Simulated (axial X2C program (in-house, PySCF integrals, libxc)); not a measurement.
**How long does LvH take?**

A bond scan computed with an in-house relativistic program for diatomic molecules. Basis: Lv dyall-cv3z [14s16p11d8f1g], H dyall-v3z [6s2p1d] (cores contracted in-house).

Input file and command:
```json
{"zs": [116, 1], "q": 0, "bas": ["dyall-cv3z", "dyall-v3z"], "levels": ["PBE0", "HF", "PBE50"], "cc": true, "r0": 2.07, "thr": -1.0, "nmax": 90, "npts": 10, "nst": 2, "ntry": 6}
```
```bash
python so2c.py task.json out
```

Keys: zs atomic numbers; q charge; bas basis sets; levels methods; cc coupled cluster on or off; r0 starting distance in Å; thr threshold in hartree for freezing inner shells (an s shell follows its p shell); nmax most natural virtual spinors; npts points on the curve; nst determinants followed; ntry starts of the search. HF also brings MP2.

Hardware: 1 thread of Intel(R) Xeon(R) Processor @ 2.30GHz, with other jobs on the host.

Wall time of one point of each curve, integrals apart:

```
Hamiltonian                               level  points  seconds a point
  spin-free                                PBE0      11             0.74
  spin-free                                  HF      11             0.54
  spin-free  CCSD(T) (7 electrons, 86 virtuals)       7              3.4
  spin-free                               PBE50      11             0.91
         2c                                PBE0      11             0.98
         2c                                  HF      11              1.1
         2c  CCSD(T) (7 electrons, 86 virtuals)       7              4.3
         2c                               PBE50      11              1.1
```

The rest:

Search with its distance optimisation 32 s, atoms 15 s, whole task 160 s. Coupled cluster runs on the points near the minimum only. The program drops outer points, and coupled cluster, when its time limit (not in the input) nears; MP2, further determinants and curves that did not converge are not in the table.
